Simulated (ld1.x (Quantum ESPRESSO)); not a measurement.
## Cutoff test, H (Z = 1), TM

hydrogen, norm-conserving Troullier–Martins (Kleinman–Bylander form), made with ld1.x (Quantum ESPRESSO) 7.5 (PBE, non-relativistic). Core none, reference 1s1. Waves: 2p channel at -0.1 Ry: rc 1.05 bohr; 1s (bound): rc 1.05 bohr. Local part: the s channel. Core correction: none.

The pseudo-atom Hamiltonian at the reference potential is diagonalised in spherical Bessel functions j_l(qr) that vanish at 20 bohr, with q² up to the cutoff. All-electron valence levels (Ry): 1s -0.4772.

**Question.** How do the lowest levels (Ry) of each channel move with the cutoff, and are there ghosts?

**Answer.**

```csv
cutoff (Ry),p #1,p #2,s #1,s #2,d #1,f #1,Σ f·Δε (mRy)
8,0.0294,0.1001,-0.4189,0.0129,0.0773,0.1194,58.3
10,0.0294,0.1001,-0.4326,0.0122,0.0773,0.1194,44.6
12,0.0294,0.1000,-0.4433,0.0116,0.0773,0.1194,33.9
18,0.0294,0.1000,-0.4610,0.0107,0.0773,0.1194,16.2
21,0.0294,0.1000,-0.4655,0.0105,0.0773,0.1194,11.7
25,0.0294,0.1000,-0.4689,0.0103,0.0773,0.1194,8.3
30,0.0294,0.1000,-0.4725,0.0101,0.0773,0.1194,4.7
35,0.0294,0.1000,-0.4747,0.0100,0.0773,0.1194,2.5
45,0.0294,0.1000,-0.4765,0.0100,0.0773,0.1194,0.7
50,0.0294,0.1000,-0.4769,0.0099,0.0773,0.1194,0.3
55,0.0294,0.1000,-0.4770,0.0099,0.0773,0.1194,0.2
400,0.0294,0.1000,-0.4772,0.0099,0.0773,0.1194,0.0
```

Result: no extra level below or beside the all-electron valence levels (p, s, d, f tested); 10 mRy is reached at 25 Ry and 1 mRy at 45 Ry.

Run time: the run behind this took 0.3 s of wall time on one thread (processor not recorded).
